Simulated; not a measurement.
Two members of one family (AlMe3 adduct), computed with an electronic-structure code in the gas phase. The two geometries come from different levels. Binding counts from free atoms in the multiplicity of their measured ground term, without zero-point energy. A dash marks a value that wasn't run or was left out as unsound. The structures are stationary points that may keep the symmetry of their start. Remarks come from the PBE and PBE0 runs and from stability tests at other levels; not every state was tested. HOMO above LUMO (over both spins in singlets and doublets, within one spin in higher multiplets; at PBE or PBE0), or a gap under 0.15 eV within one spin, warns that the state may not be the lowest or that an electron is smeared out.

First: Al(SMe2)Me3 (singlet, charge 0, PBE-D4/def2-SVP geometry).

```xyz
22

Al   -0.710   -0.083   -0.813
S     0.489    1.088    1.079
C     2.238    0.826    0.651
C     0.288   -0.095    2.446
H     2.423   -0.237    0.404
H     2.886    1.157    1.485
H     2.440    1.448   -0.242
H     0.536   -1.122    2.114
H     0.923    0.206    3.302
H    -0.776   -0.052    2.743
C     0.316   -1.791   -0.924
H    -0.191   -2.476   -1.641
H     0.376   -2.357    0.034
H     1.354   -1.668   -1.304
C    -0.382    1.267   -2.237
H    -0.848    0.938   -3.192
H     0.696    1.422   -2.460
H    -0.821    2.260   -2.001
C    -2.516   -0.164    0.023
H    -3.254   -0.564   -0.708
H    -2.899    0.832    0.334
H    -2.568   -0.837    0.906
```

```tsv
level	HOMO (eV)	LUMO (eV)	gap (eV)	vertical triplet (eV)	binding per atom (eV)
PBE-D4/def2-TZVP	-5.67	-0.92	4.75	5.22	3.81
r2SCAN-D4/def2-TZVP	-5.92	-0.65	5.27	5.41	3.78
B3LYP-D4/6-31G	-6.53	0.60	7.12	–	3.68
PBE0-D4/def2-SVP	-6.86	0.48	7.34	–	3.80
PBE0-D4/def2-TZVP	-6.92	0.06	6.98	5.58	3.78
```

Remarks: gap within one spin near zero at PBE or PBE0 (triplet).

Second: Al(NHMe2)Me3 (singlet, charge 0, PBE0-D4/def2-SVP geometry).

Cartesian coordinates in Å:
```
Al -0.455 -0.579 -0.562
N 0.189 0.790 0.886
C 0.699 2.030 0.299
C 1.130 0.189 1.834
H -0.677 1.001 1.385
H -0.067 2.468 -0.354
H 1.582 1.800 -0.314
H 0.986 2.762 1.073
H 1.415 0.896 2.632
H 0.679 -0.706 2.282
H 2.037 -0.117 1.293
C 1.240 -1.046 -1.485
H 1.025 -1.743 -2.316
H 1.974 -1.563 -0.841
H 1.755 -0.183 -1.944
C -1.753 0.540 -1.571
H -2.493 1.049 -0.926
H -2.343 -0.100 -2.252
H -1.286 1.312 -2.208
C -1.267 -1.971 0.603
H -1.987 -1.567 1.339
H -0.535 -2.579 1.163
H -1.844 -2.683 -0.015
```

**Question.** Estimate how these quantities change from the first to the second (second minus first).

**Answer.** 
```
              level  Δ HOMO (eV)  Δ LUMO (eV)  Δ gap (eV)  Δ vertical triplet (eV)  Δ binding per atom (eV)
   PBE-D4/def2-TZVP         0.17         0.48        0.31                        –                     0.05
r2SCAN-D4/def2-TZVP         0.17         0.81        0.65                     0.61                     0.04
     B3LYP-D4/6-31G         0.25         0.48        0.23                        –                     0.08
   PBE0-D4/def2-SVP         0.18         0.45        0.26                        –                     0.06
  PBE0-D4/def2-TZVP         0.16         0.33        0.17                     0.65                     0.05
```

Remarks: gap within one spin near zero at PBE or PBE0 (triplet), HOMO above LUMO (triplet).

Wall-clock times: PBE-D4/def2-TZVP single point (3 runs, 22 to 23 atoms), 1.9 to 5.5 s each; B3LYP-D4/6-31G single point (2 runs, 22 to 23 atoms), 1.2 to 2.7 s each; PBE0-D4/def2-SVP single point (2 runs, 22 to 23 atoms), 1.4 to 3.2 s each; PBE0-D4/def2-TZVP single point (6 runs, 22 to 23 atoms), 1.9 to 8.1 s each; r2SCAN-D4/def2-TZVP single point (4 runs, 22 to 23 atoms), 2 to 8.6 s each; PBE0-D4/def2-SVP relaxation (23 atoms), 11 s; PBE-D4/def2-SVP relaxation (22 atoms), 15 s. They ran on one NVIDIA H100 GPU, with 2 threads of AMD EPYC 7R13. Launch command of the longest: `dft run in.yaml --threads 2 --pin off --events-out ev --progress --plain --max-ram 22528MiB --backend cuda --devices 0, --max-vram 18GiB`. Each time covers all that its run computed. The hosts and some GPUs were shared, so the times are rough. The program was a development build.
